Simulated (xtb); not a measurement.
The xtb input:
```
$ xtb mol.xyz --gfn 2 --opt vtight --json

# file mol.xyz
9

C      1.44056186     0.03451379     0.04703952
Se     0.05508646     0.46785043    -1.23478074
C     -1.50323772     0.08766312    -0.09854958
H      1.39029638    -1.13816260     0.21602358
H      2.41760618     0.22822700    -0.48916694
H      1.34203885     0.47201553     0.96395162
H     -1.39847098    -0.95707659     0.27630698
H     -2.35729478     0.20106814    -0.62424975
H     -1.44629281     0.73782897     0.78363602
```

Predict the total energy at the end of the optimisation from GFN2-xTB (xtb).

-10.4986 Eh

Estimate the dipole moment that GFN2-xTB returns for this input.

2.60 D

What is the computed HOMO-LUMO gap (GFN2-xTB)?

4.18 eV
